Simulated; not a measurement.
Species: Zr11+. Configuration: [Ne] 3s2 3p5 3d10 4s2 (not the ground configuration). Calculated with a radial shooting solver on a logarithmic mesh with Libxc functionals: non-relativistic Kohn-Sham, PBE, spin-polarised, spherical densities, point nucleus; open shells are filled with parallel spins first (spin-orbit coupling, left out, can overturn this in heavy ions); relativity is left out, which matters for an element this heavy.

Normalised radial functions P(r) = r R(r), r in bohr:

r,3d up
0.002081,0.0000
0.003006,0.0000
0.004378,0.0001
0.006377,0.0003
0.009287,0.0010
0.01353,0.0029
0.0197,0.0082
0.02869,0.0227
0.04179,0.0597
0.06086,0.1465
0.08864,0.3278
0.1281,0.6384
0.1865,1.0706
0.2717,1.4503
0.3957,1.4967
0.5763,1.0930
0.8394,0.5084
1.222,0.1262
1.78,0.0124
2.593,0.0003

3d up: eigenvalue -398.72 eV, 0 radial nodes, <r> = 0.435 bohr, 90 % of the charge inside 0.691 bohr.

Cost: the calculation behind this needed 0.11 s on one thread (processor not recorded).
